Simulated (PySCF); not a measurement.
B(H)(Cl)2(MeCN) (C2H4BCl2N), SMILES CC#N.ClBCl (of its parts, which are bonded in the computed structure), neutral, multiplicity 1. Atoms are numbered in the order given.

```xyz
10

B      0.7045     0.6118     0.0000
H      0.8139     1.8159     0.0000
Cl     1.3259    -0.1673    -1.5555
Cl     1.3259    -0.1673     1.5555
C     -3.3934    -0.2044     0.0000
C     -1.9746     0.0980     0.0000
N     -0.8487     0.3289     0.0000
H     -3.6461    -0.7898     0.8971
H     -3.9757     0.7292     0.0000
H     -3.6461    -0.7898    -0.8971
```
Charge 0, spin multiplicity 1.

Geometry optimised at B3LYP-D3(BJ)/def2-SVP. The structure was generated by enumeration; whether it is a known compound was not checked.

Two levels are set side by side: PBE/pcSseg-1 (PySCF) and KT2/pcSseg-1 (PySCF). GIAO shifts against BF3 (¹¹B), HCl (³⁵Cl), NH3 (¹⁵N), TMS (¹H), TMS (¹³C) at the same level; non-relativistic, no solvent, atoms listed together averaged. Without spin–orbit terms, shifts of atoms bonded to Cl or Br come out too high at both levels. Differences are taken from unrounded values.

```csv
quantity,KT2,PBE,PBE minus KT2
δ(¹¹B) of B1 (ppm),-15.0,-16.7,-1.8
δ(¹H) of H2 (ppm),4.57,4.56,-0.01
"δ(³⁵Cl) of Cl3, Cl4 (ppm)",89.8,84.4,-5.4
δ(¹³C) of C5 (ppm),5.1,4.3,-0.8
δ(¹³C) of C6 (ppm),111.4,118.3,7.0
δ(¹⁵N) of N7 (ppm),219.7,232.6,12.9
```

Rough cost on one machine, each run with all the roots and properties that it gave: KT2 against PBE within a factor of 2.
